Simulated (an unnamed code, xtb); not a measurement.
## Relative energy of two isomers of C3H7ClSi

Structure X: `[SiH3][C@@H]1C[C@H]1Cl`, a singlet. Structure Y: `[SiH3]C1(Cl)CC1`, a singlet. Both are isolated molecules in the gas phase, relaxed with r2SCAN-D4/def2-SVP.

Runs give these differences E(Y) − E(X): GFN2-xTB −0.049 eV; HF/STO-3G −0.014 eV (at GFN2-xTB geometries); r2SCAN-D4/def2-SVP//GFN2-xTB −0.003 eV.

Estimate E(Y) − E(X) at the level CCSD(T)/def2-SVP + ΔMP2/def2-TZVPP.

Too close to call at this level: CCSD(T)/def2-SVP + ΔMP2/def2-TZVPP gives E(Y) − E(X) = −0.001 eV.

The same difference at several levels:

```json
{"level": "GFN2-xTB", "geometry": "GFN2-xTB", "E(Y) − E(X) (eV)": "−0.049", "departure from the last row (eV)": "−0.048", "job, with rough time for the two": "optimisation"}
{"level": "HF/STO-3G", "geometry": "GFN2-xTB", "E(Y) − E(X) (eV)": "−0.014", "departure from the last row (eV)": "−0.013", "job, with rough time for the two": "single point, 0.26 s"}
{"level": "r2SCAN-D4/def2-SVP//GFN2-xTB", "geometry": "GFN2-xTB", "E(Y) − E(X) (eV)": "−0.003", "departure from the last row (eV)": "−0.002", "job, with rough time for the two": "single point, 2.2 s"}
{"level": "r2SCAN-D4/def2-SVP", "geometry": "r2SCAN-D4/def2-SVP", "E(Y) − E(X) (eV)": "−0.009", "departure from the last row (eV)": "−0.008", "job, with rough time for the two": "optimisation, 17 s"}
{"level": "HF/def2-SVP", "geometry": "r2SCAN-D4/def2-SVP", "E(Y) − E(X) (eV)": "+0.014", "departure from the last row (eV)": "+0.015", "job, with rough time for the two": "part of the CCSD(T) run"}
{"level": "MP2/def2-SVP", "geometry": "r2SCAN-D4/def2-SVP", "E(Y) − E(X) (eV)": "−0.013", "departure from the last row (eV)": "−0.012", "job, with rough time for the two": "part of the CCSD(T) run"}
{"level": "CCSD(T)/def2-SVP", "geometry": "r2SCAN-D4/def2-SVP", "E(Y) − E(X) (eV)": "−0.014", "departure from the last row (eV)": "−0.013", "job, with rough time for the two": "single point"}
{"level": "CCSD(T)/def2-SVP + ΔMP2/def2-TZVPP", "geometry": "r2SCAN-D4/def2-SVP", "E(Y) − E(X) (eV)": "−0.001", "departure from the last row (eV)": "", "job, with rough time for the two": "single point, 20 s"}
```

As drawn, both hold the same kinds of bond in the same numbers.

The largest departure from CCSD(T)/def2-SVP + ΔMP2/def2-TZVPP is that of GFN2-xTB, 0.048 eV. The last row adds to CCSD(T) the change of the MP2 difference between the two basis sets, here +0.013 eV.

With thermal terms from frequencies at re-optimised GFN2-xTB minima (ideal gas, soft modes damped towards free rotors, one conformer each, 298.15 K, 1 atm): on the last row, ΔE + ΔZPE = −0.003, ΔH = −0.001, ΔG = +0.006 eV.

The correlated steps freeze 13 core orbitals. Mirror images aren't counted in ΔG. Programs: unnamed code, xtb 6.7.1; the last row on 2 threads of Intel(R) Xeon(R) 6975P-C (Granite Rapids) on a shared host.
